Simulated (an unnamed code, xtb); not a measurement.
Relative energy of two isomers of C5H6OSSe

We compare a, `C[S@](=O)c1ccc[se]1`, a singlet, with b, `C[Se]C(=S)CC=C=O`, a singlet. Both are isolated molecules in the gas phase, relaxed with PBE-D3(BJ)/def2-SVP; the shapes shown needn't be the lowest conformers.

a (Å):

| atom | x (Å) | y (Å) | z (Å) |
| --- | --- | --- | --- |
| C | -2.7152 | -0.5191 | -1.5537 |
| C | -0.0457 | -0.8905 | -1.1451 |
| C | 0.6892 | 0.2492 | -0.8878 |
| C | 1.5933 | 0.1127 | 0.2148 |
| C | 1.5889 | -1.1327 | 0.8098 |
| O | -1.4560 | -2.7717 | -2.3303 |
| S | -1.2602 | -1.2648 | -2.4176 |
| Se | 0.3880 | -2.3196 | -0.0010 |
| H | -3.5936 | -0.7315 | -2.1926 |
| H | -2.8080 | -1.0276 | -0.5754 |
| H | -2.5661 | 0.5716 | -1.4348 |
| H | 0.5872 | 1.1731 | -1.4763 |
| H | 2.2485 | 0.9297 | 0.5524 |
| H | 2.2107 | -1.4656 | 1.6509 |

b (Å):

```xyz
14

C    -1.4548   -0.7375   -2.5458
C    -0.3260    0.2379   -0.0601
C     0.4790    0.0977    1.2288
C     1.5231   -0.9985    1.2289
C     1.4227   -2.1089    1.9526
O     1.3298   -3.0875    2.5962
S    -1.1894    1.5908   -0.4102
Se   -0.2347   -1.3303   -1.1425
H    -1.4821   -1.5425   -3.3042
H    -2.4583   -0.5627   -2.1147
H    -1.0787    0.2082   -2.9795
H    -0.2520   -0.0613    2.0502
H     0.9444    1.0840    1.4369
H     2.4349   -0.8960    0.6186
```

**Question.** Which of the two would you expect CCSD(T)/def2-SVP + ΔMP2/def2-TZVPP electronic energies to favour?

**Answer.** Too close to call at this level: CCSD(T)/def2-SVP + ΔMP2/def2-TZVPP gives E(b) − E(a) = −7.80 kJ/mol.

How the difference moves with the method:

```tsv
level	geometry	E(b) − E(a) (kJ/mol)	departure from the last row (kJ/mol)	job, with rough time for the two
PBE-D3(BJ)/def2-SVP	PBE-D3(BJ)/def2-SVP	−80.52	−72.71	optimisation, 64 s
HF/def2-SVP	PBE-D3(BJ)/def2-SVP	−128.63	−120.82	part of the CCSD(T) run
MP2/def2-SVP	PBE-D3(BJ)/def2-SVP	−97.61	−89.81	part of the CCSD(T) run
CCSD(T)/def2-SVP	PBE-D3(BJ)/def2-SVP	−108.10	−100.30	single point
CCSD(T)/def2-SVP + ΔMP2/def2-TZVPP	PBE-D3(BJ)/def2-SVP	−7.80		single point, 4.6 min
```

As drawn, b has 2 C–Se, 1 C=S, 2 C–C, 1 C=C, 1 C=O in place of 2 C–S, 1 O=S, 3 C∷C, 2 C∷Se (∷ is an aromatic bond). Structure a has a 5-membered ring (with an aromatic ring), b no ring.

The largest departure from CCSD(T)/def2-SVP + ΔMP2/def2-TZVPP is that of HF/def2-SVP, 120.82 kJ/mol. Levels run at GFN2-xTB geometries aren't shown. The last row adds to CCSD(T) the change of the MP2 difference between the two basis sets, here +100.30 kJ/mol, a large step that makes the value less sure.

With thermal terms from frequencies at re-optimised GFN2-xTB minima (ideal gas, soft modes damped towards free rotors, one conformer each, 298.15 K, 1 atm): on the last row, ΔE + ΔZPE = −11.89, ΔH = −8.20, ΔG = −17.86 kJ/mol.

The correlated steps freeze 20 core orbitals; the filled d shell of Se is correlated, in a basis made for valence electrons. Mirror images aren't counted in ΔG. Programs: unnamed code, xtb 6.7.1; the last row on 2 threads of Intel(R) Xeon(R) Processor @ 2.70GHz on a shared host.

Wall times with 14 atoms in the input: unnamed code (9 runs), 0.73 s to 3.5 min each. They ran on 2 threads of Intel Xeon at 2.7 GHz. The machines were shared, and the unnamed code was a development build.
